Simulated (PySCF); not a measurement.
The aim was a calculation of CH7BN2, singlet, geometry from GFN2-xTB with PySCF with PBE0/6-31G, TDA.

Here is a job for PySCF.
```python
from pyscf import gto, scf, dft, tdscf

mol = gto.M(
    atom='''
B     0.038256    0.037038   -0.001612
C    -1.173442   -0.997508   -0.042979
H    -0.874165   -1.938836   -0.499176
H    -2.024635   -0.620160   -0.603750
H    -1.523547   -1.232125    0.960273
N    -0.077256    1.300823   -0.602840
H     0.656989    1.986443   -0.600951
H    -0.904810    1.610249   -1.077524
N     1.235690   -0.314587    0.644073
H     2.033865    0.291795    0.707070
H     1.376636   -1.201159    1.091357
''',
    basis='6-31g',
    charge=0,
    spin=0,
    verbose=4,
)

mf = dft.RKS(mol)
mf.xc = 'pbe0'
mf.kernel()
td = mf.TDDFT_TDA()
td.nstates = 5
td.kernel()
td.analyze()
```

The log (banner, timings and long lists left out):

```
XC library pyscf.dft.libxc version 7.1.2
    S. Lehtola, C. Steigemann, M. J. T. Oliveira, and M. A. L. Marques,  SoftwareX 7, 1–5 (2018)
XC functionals = pbe0
    C. Adamo and V. Barone,  J. Chem. Phys. 110, 6158 (1999)
    M. Ernzerhof and G. E. Scuseria,  J. Chem. Phys. 110, 5029 (1999)
radial grids:
    Treutler-Ahlrichs [JCP 102, 346 (1995); DOI:10.1063/1.469408] (M4) radial grids

becke partition: Becke, JCP 88, 2547 (1988); DOI:10.1063/1.454033
pruning grids: <function nwchem_prune>
grids dens level: 3
symmetrized grids: False
atomic radii adjust function: <function treutler_atomic_radii_adjust>
small_rho_cutoff = 0
Set gradient conv threshold to 3.16228e-05
Initial guess from minao.
tot grids = 124624
init E= -176.783827608672
  HOMO = -0.303677634600719  LUMO = 0.00343901283014847  gap/eV = 8.35707
cycle= 1 E= -176.434053938912  delta_E= 0.35  |g|= 0.559  |ddm|= 2.86
  HOMO = -0.138279792168923  LUMO = 0.123659546834526  gap/eV = 7.12773
cycle= 2 E= -176.420597986652  delta_E= 0.0135  |g|= 0.618  |ddm|= 0.974
  HOMO = -0.233568860903372  LUMO = 0.0944108202335352  gap/eV = 8.92478
cycle= 3 E= -176.509912181215  delta_E= -0.0893  |g|= 0.0381  |ddm|= 0.499
  HOMO = -0.230002596733709  LUMO = 0.096480907923254  gap/eV = 8.88407
cycle= 4 E= -176.510224412835  delta_E= -0.000312  |g|= 0.0157  |ddm|= 0.0465
  HOMO = -0.230437350665643  LUMO = 0.0968350389160775  gap/eV = 8.90554
cycle= 5 E= -176.510286262731  delta_E= -6.18e-05  |g|= 0.00279  |ddm|= 0.014
  HOMO = -0.230212890944813  LUMO = 0.0968321307691002  gap/eV = 8.89935
cycle= 6 E= -176.510288406749  delta_E= -2.14e-06  |g|= 0.000362  |ddm|= 0.00304
  HOMO = -0.230300949929627  LUMO = 0.0967838594118509  gap/eV = 8.90043
cycle= 7 E= -176.510288442063  delta_E= -3.53e-08  |g|= 0.000127  |ddm|= 0.000498
  HOMO = -0.230302081035041  LUMO = 0.0967836903312904  gap/eV = 8.90046
cycle= 8 E= -176.510288445433  delta_E= -3.37e-09  |g|= 2.86e-05  |ddm|= 0.00011
  HOMO = -0.230300099012125  LUMO = 0.0967845775491336  gap/eV = 8.90043
cycle= 9 E= -176.510288445628  delta_E= -1.95e-10  |g|= 9.89e-07  |ddm|= 2.8e-05
  HOMO = -0.230300051155569  LUMO = 0.096784606818737  gap/eV = 8.90043
Extra cycle  E= -176.510288445628  delta_E= -2.27e-13  |g|= 7.28e-07  |ddm|= 2.39e-06
converged SCF energy = -176.510288445628
Traceback (most recent call last):
  File "input.py", line 26, in <module>
  File "site-packages/pyscf/scf/hf.py", line 1813, in __getattr__
AttributeError: 'RKS' object has no attribute 'TDDFT_TDA'
```

Q: Find the mistake and give the fix.

A: The class name is misspelt. The run stops with an error: `AttributeError: 'RKS' object has no attribute 'TDDFT_TDA'`. Mend: TDA.
```diff
 mf.kernel()
-td = mf.TDDFT_TDA()
+td = mf.TDA()
 td.nstates = 5
```
The mended run converges to -176.51029 Eh.
